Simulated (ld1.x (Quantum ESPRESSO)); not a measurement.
## Cutoff test, manganese, PAW

ld1.x (Quantum ESPRESSO) 7.5 input, shortened:

```
&input
   title='Mn', zed=25., rel=1, dft='PBE', iswitch=3,
   config='[Ar] 3d5 4s2 4p0'
 /
 &inputp
   pseudotype=3, lpaw=.true., tm=.true., lloc=-1, rcloc=2.45,
   nlcc=.true., new_core_ps=.true.,
   which_augfun='BESSEL', rmatch_augfun=0.75
 /
6
4S  1  0   2.00   0.00  2.15  2.95  0.0
4S  1  0   0.00   2.90  2.15  2.95  0.0
3P  2  1   6.00   0.00  1.25  1.45  0.0
4P  3  1   0.00   0.00  1.25  1.45  0.0
3D  3  2   5.00   0.00  0.85  1.15  0.0
3D  3  2   0.00   1.05  0.85  1.15  0.0
 &test
   configts(1)='3p6 3d5 4s2 4p0'
 /
```

The pseudo-atom Hamiltonian at the reference potential is diagonalised in spherical Bessel functions j_l(qr) that vanish at 20 bohr, with q² up to the cutoff. All-electron valence levels (Ry): 4s -0.3754, 3p -4.0125, 4p -0.1007, 3d -0.4976.

Task: How do the lowest levels (Ry) of each channel move with the cutoff, and are there ghosts?

Result:

| cutoff (Ry) | s #1 | p #1 | p #2 | p #3 | d #1 | f #1 | Σ f·Δε (mRy) |
| --- | --- | --- | --- | --- | --- | --- | --- |
| 8 | -0.3753 | -2.7913 | -0.0423 | 0.0633 | 0.0533 | 0.1098 | 10082.2 |
| 12 | -0.3754 | -3.4900 | -0.0582 | 0.0575 | 0.0523 | 0.1098 | 5885.4 |
| 18 | -0.3754 | -3.8678 | -0.0692 | 0.0541 | 0.0498 | 0.1098 | 3606.3 |
| 30 | -0.3754 | -4.0032 | -0.0806 | 0.0511 | -0.0045 | 0.1098 | 2522.3 |
| 40 | -0.3754 | -4.0115 | -0.0898 | 0.0489 | -0.2552 | 0.1098 | 1218.8 |
| 50 | -0.3754 | -4.0118 | -0.0982 | 0.0470 | -0.4150 | 0.1098 | 418.0 |
| 60 | -0.3754 | -4.0122 | -0.1004 | 0.0466 | -0.4726 | 0.1098 | 127.5 |
| 80 | -0.3754 | -4.0125 | -0.1006 | 0.0465 | -0.4961 | 0.1098 | 8.5 |
| 110 | -0.3754 | -4.0125 | -0.1007 | 0.0465 | -0.4970 | 0.1098 | 3.6 |
| 140 | -0.3754 | -4.0125 | -0.1007 | 0.0465 | -0.4976 | 0.1098 | 0.7 |
| 180 | -0.3754 | -4.0125 | -0.1007 | 0.0465 | -0.4976 | 0.1098 | 0.5 |
| 400 | -0.3754 | -4.0125 | -0.1007 | 0.0465 | -0.4977 | 0.1098 | 0.0 |

Result: no extra level below or beside the all-electron valence levels (s, p, d, f tested); 10 mRy is reached at 80 Ry and 1 mRy at 140 Ry.

Test run stopped at test 5 of 7 (negative rho), 2 before it not solved.

Timing: the calculation behind this took 3.1 s of wall time on one thread (processor not recorded).
